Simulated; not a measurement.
Np53+, 40 electrons, occupied as [Kr] 4d4 (the NIST ground configuration).

Calculated with a radial shooting solver on a logarithmic mesh with Libxc functionals: scalar-relativistic Kohn-Sham, LB94 model potential, spin-polarised, spherical densities, finite nucleus; open shells are filled with parallel spins first (spin-orbit coupling, left out, can overturn this in heavy ions); Fermi nuclear charge, rms radius 5.7436 fm.

Energy parts (Ry):
kinetic: 63741.0330
electron-nucleus: -126693.0524
Hartree: 10361.3519
(The LB94 potential has no energy functional, so no total or exchange-correlation energy is given.)

Orbitals (lengths in bohr, moments of r in powers of bohr; r(max) is where P^2 peaks; r(90%) holds 90 % of the orbital's charge):
| orbital | occ. | eigenvalue (Ry) | <r^2> | <r^4> | r(90%) | r(max) |
|---|---|---|---|---|---|---|
| 1s down | 1 | -8982.318 | 0.0002533 | 1.840e-07 | 0.0249 | 0.007965 |
| 1s up | 1 | -8982.299 | 0.0002533 | 1.840e-07 | 0.0249 | 0.007965 |
| 2s up | 1 | -1856.644 | 0.003772 | 0.00002496 | 0.0879 | 0.04746 |
| 2s down | 1 | -1856.511 | 0.003771 | 0.00002494 | 0.0879 | 0.04745 |
| 2p up | 3 | -1573.793 | 0.003387 | 0.00002290 | 0.0860 | 0.04066 |
| 2p down | 3 | -1573.691 | 0.003386 | 0.00002288 | 0.0860 | 0.04066 |
| 3s up | 1 | -619.8954 | 0.02369 | 0.0008392 | 0.211 | 0.1338 |
| 3s down | 1 | -619.7876 | 0.02371 | 0.0008402 | 0.211 | 0.1339 |
| 3p up | 3 | -541.0004 | 0.02525 | 0.0009862 | 0.220 | 0.1365 |
| 3p down | 3 | -540.9132 | 0.02528 | 0.0009871 | 0.220 | 0.1366 |
| 3d up | 5 | -475.2307 | 0.02085 | 0.0007420 | 0.206 | 0.1114 |
| 3d down | 5 | -474.9758 | 0.02087 | 0.0007435 | 0.206 | 0.1114 |
| 4s up | 1 | -286.2370 | 0.09530 | 0.01263 | 0.412 | 0.2857 |
| 4s down | 1 | -285.6270 | 0.09511 | 0.01259 | 0.412 | 0.2854 |
| 4p up | 3 | -257.6060 | 0.1058 | 0.01573 | 0.436 | 0.3008 |
| 4p down | 3 | -256.9352 | 0.1056 | 0.01570 | 0.436 | 0.3005 |
| 4d up | 4 | -231.6243 | 0.1055 | 0.01619 | 0.442 | 0.2956 |
| 4d down | 0 | -231.0082 | 0.1052 | 0.01615 | 0.442 | 0.2951 |

The highest occupied level is 4d up at -3151.4 eV. The spin density at the nucleus is -112.4 e/bohr^3 (1s 13.9, 2s -150.5, 3s 233.7, 4s -209.5). Spin moment in Bohr magnetons: 4. The electron density at the nucleus is 7.477e+06 e/bohr^3 (large components only). The density falls to 0.001 e/bohr^3 at r = 0.84 bohr. Summed over all electrons, <r^2> = 1.683 bohr^2, which gives a Langevin (diamagnetic) susceptibility term of -1.33 x 10^-6 cm^3/mol.

Timing: the run behind this took 0.36 s (wall time) on one thread (processor not recorded).
